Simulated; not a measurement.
Born–Oppenheimer molecular dynamics of Ge$_{2}$H$_{8}$ (10 atoms, charge 0, multiplicity 1). It starts at the highest image of a converged band. Of that band: A structure lower than the last end lies on the path between it and the top, so the climb from that side starts below the end, which may itself be a saddle point or a shallow side well. Neighbouring images differ by up to 3.2 eV, so the band resolves the path poorly. A vibrational analysis at the climbing image gives one clearly imaginary mode, 1816i cm⁻¹: a first-order saddle point.

Method: RKS PBE0-D4/def2-SVP.

- ensemble: NVE (velocity Verlet)
- time step: 0.5 fs
- steps asked: 200
- starting velocities drawn for: 100 K
- seed: 5565

First frame:

```xyz
10
Properties=species:S:1:pos:R:3
Ge -0.088 0.133 -0.182
Ge -0.362 0.023 2.684
H -1.343 0.543 3.768
H 0.453 -1.232 3.008
H 0.597 1.241 2.426
H 1.451 -0.022 -0.162
H -0.389 1.621 -0.486
H -0.640 -0.715 -1.360
H -1.214 -0.579 1.301
H -1.769 -1.014 2.139
```

(1) What does the run give?

(2) What happens to the structure?

(3) How do temperature and energy run in time?

Answers

(1) The run went to its last step.

```
steps done                                               : 200
time covered                                             : 100 fs
mean temperature over the second half                    : 2452 K
spread of the potential energy over the second half      : 27.9 meV per atom
mean potential energy of the second half above the start : -243.3 meV per atom
```

The conserved energy stayed within 0.78 meV per atom of its start (net change -0.54 meV per atom), so the integration is sound. The kinetic energy rose, since the run started high on the potential surface and went downhill. It ends in pieces (GeH4 + GeH4), so much of that is their flight and rotation, not heat. A run of 0.1 ps of so small a system gives no equilibrium averages. The orbitals stay closed-shell, which can raise the energy where a bond breaks towards radicals; this wasn't checked here.

(2) Between its relaxed ends the band would form Ge1–H9, Ge2–H10 and break Ge1–Ge2, H9–H10. These pairs go: Ge1–H9 1.99 → 1.50 Å, Ge2–H10 1.83 → 1.45 Å, Ge1–Ge2 2.88 → 4.59 Å, H9–H10 1.10 → 6.53 Å. In the last frame they stand as after the step (other bonds may differ from the relaxed reactants and products). Also parted: Ge2–H9 1.73 → 5.94 Å. It ends as GeH4 + GeH4. Pairs count as bonded within 1.25 times the sum of covalent radii (0.12 Å more for H–H). Another seed would give other details.

(3) 
```tsv
time (fs)	T (K)	potential energy less start (eV)	conserved less start (meV/atom)
0	100	0.000	0.00
3	58	0.044	0.04
6	86	0.015	0.05
9	288	-0.193	0.12
12	990	-0.923	-0.22
15	860	-0.784	0.23
18	1659	-1.618	-0.60
21	1771	-1.729	-0.15
24	1593	-1.543	0.03
27	1951	-1.915	-0.11
30	2089	-2.060	-0.32
33	1997	-1.963	-0.17
36	2255	-2.230	-0.23
39	2005	-1.970	-0.01
42	2069	-2.035	0.07
45	2595	-2.585	-0.47
48	2211	-2.181	0.22
51	2554	-2.540	-0.25
54	2326	-2.303	-0.10
57	2061	-2.027	0.10
60	2577	-2.563	-0.18
63	2660	-2.649	-0.22
66	2599	-2.586	-0.23
69	2574	-2.560	-0.22
72	2017	-1.981	0.09
75	2162	-2.132	0.06
78	2763	-2.758	-0.51
81	2267	-2.238	0.33
84	2827	-2.825	-0.47
87	2318	-2.294	-0.01
90	2007	-1.971	0.15
93	2693	-2.684	-0.21
96	2655	-2.644	-0.25
99	2693	-2.684	-0.28
```

The run took 10 min on 2 threads of Arm Neoverse V1 (shared host), peak memory 0.24 GiB.
